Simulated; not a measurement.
```yaml
crystal:
  periodic: [false, false, false]
  atoms:
    - {symbol: F, position_ang: [-2.247165, -0.428279, 2.111280]}
    - {symbol: Ga, position_ang: [-1.028774, -0.208135, 0.907538]}
    - {symbol: Xx, position_ang: [0.747400, 0.076806, 0.573860]}
    - {symbol: C, position_ang: [0.438958, -0.006662, -0.859755]}
    - {symbol: O, position_ang: [-0.931410, -0.376811, -0.899286]}
    - {symbol: H, position_ang: [1.388608, 0.786777, 0.892066]}
    - {symbol: H, position_ang: [0.598609, 0.946769, -1.380158]}
    - {symbol: H, position_ang: [1.033764, -0.790444, -1.345535]}
basis:
  gaussian: {orbitals: pcseg-2}
hamiltonian: {xc: {name: PBE0}, dispersion: d3bjatm}
accuracy: high
scf: {lower_state_search: off}
output: {forces: true}
```

```sh
$ dft run in.yaml --threads 4 --pin off --events-out ev --progress --plain --max-ram 10444MiB
```

Output, abridged:

```
Error: YAML parse error: error: line 6 column 16: `Xx` is not an element symbol (H … Og, case-exact)
 --> <input>:6:16
4 |     - {symbol: F, position_ang: [-2.247165, -0.428279, 2.111280]}
5 |     - {symbol: Ga, position_ang: [-1.028774, -0.208135, 0.907538]}
6 |     - {symbol: Xx, position_ang: [0.747400, 0.076806, 0.573860]}
7 |     - {symbol: C, position_ang: [0.438958, -0.006662, -0.859755]}
8 |     - {symbol: O, position_ang: [-0.931410, -0.376811, -0.899286]}
```

Problem. What is wrong with this run?

Solution. An element symbol is wrong. The program refused the input.
